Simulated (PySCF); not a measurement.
Al2(mu-NH2)2(H)4 (Al₂H₈N₂), SMILES [NH2][AlH2].[NH2][AlH2] (of the two monomers; the molecule is their bridged dimer), neutral, multiplicity 1. Atoms are numbered in the order given.

```xyz
12

Al     0.0000     0.0000    -1.4302
Al     0.0000     0.0000     1.4302
N      0.0000    -1.3637     0.0000
H      0.8173    -1.9781     0.0000
H     -0.8173    -1.9781     0.0000
H     -1.4001     0.0000    -2.1828
H      1.4001     0.0000    -2.1828
N      0.0000     1.3637     0.0000
H      0.8173     1.9781     0.0000
H     -0.8173     1.9781     0.0000
H     -1.4001     0.0000     2.1828
H      1.4001     0.0000     2.1828
```
Charge 0, spin multiplicity 1.

Coordinates come from a B3LYP-D3(BJ)/def2-SVP optimisation. The isomer is the one that the SMILES or the coordinates give; other isomers of the formula were not compared.

All values below come from CAM-B3LYP/def2-TZVP run with PySCF.

ESP charges are fitted to the potential on shells at 1.4 to 2.0 van der Waals radii. Atomic charges (e):

```
atom  meta-Löwdin  Mulliken  ESP fit    IAO  Löwdin
----  -----------  --------  -------  -----  ------
Al1          0.53      0.34     0.55   0.73   -0.04
Al2          0.53      0.34     0.55   0.73   -0.04
N3          -0.67     -0.57    -0.47  -0.83   -0.10
H4           0.24      0.25     0.23   0.28    0.19
H5           0.24      0.25     0.23   0.28    0.19
H6          -0.17     -0.14    -0.27  -0.23   -0.12
H7          -0.17     -0.14    -0.27  -0.23   -0.12
N8          -0.67     -0.57    -0.47  -0.83   -0.10
H9           0.24      0.25     0.23   0.28    0.19
H10          0.24      0.25     0.23   0.28    0.19
H11         -0.17     -0.14    -0.27  -0.23   -0.12
H12         -0.17     -0.14    -0.27  -0.23   -0.12
```
